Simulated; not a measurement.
CHAlBCu: where a starting geometry ends

The starting geometry of this gas-phase singlet was optimised with GFN2-xTB.

| atom | x (Å) | y (Å) | z (Å) |
| --- | --- | --- | --- |
| C | -0.5449 | 2.4355 | -0.2660 |
| Al | 1.0577 | 3.3640 | -0.7813 |
| B | -1.7592 | 1.7999 | -0.4701 |
| Cu | -0.7681 | 2.5632 | -2.2351 |
| H | -2.7610 | 1.2352 | -0.3250 |

Task: Predict what becomes of its bonds when it is optimised with PBE0-D3(BJ)/def2-SVP.

Result: A bond breaks, giving a structure given below by its coordinates. Contacts that open: Al2–Cu4 (2.47 → 3.38 Å).

The energy falls by 0.16 eV over 11 steps:

| step | E − E(last) (eV) |
| --- | --- |
| 1 | 0.155 |
| 2 | 0.110 |
| 3 | 0.071 |
| 4 | 0.056 |
| 5 | 0.042 |
| 7 | 0.002 |
| 8 | 0.000 |
| 9 | 0.000 |
| 10 | 0.000 |
| 11 | 0.000 |

Final geometry (Å):

| atom | x (Å) | y (Å) | z (Å) |
| --- | --- | --- | --- |
| C | -0.4991 | 2.5192 | -0.7561 |
| Al | 1.1530 | 3.3442 | -0.2016 |
| B | -1.6732 | 1.8460 | -0.4697 |
| Cu | -1.1039 | 2.4195 | -2.5408 |
| H | -2.6523 | 1.2691 | -0.1094 |

Frequencies at the end are all real (lowest 57 cm⁻¹). Run with an electronic-structure code, 91 s on 1 thread of AMD EPYC (Zen 3) (shared host).
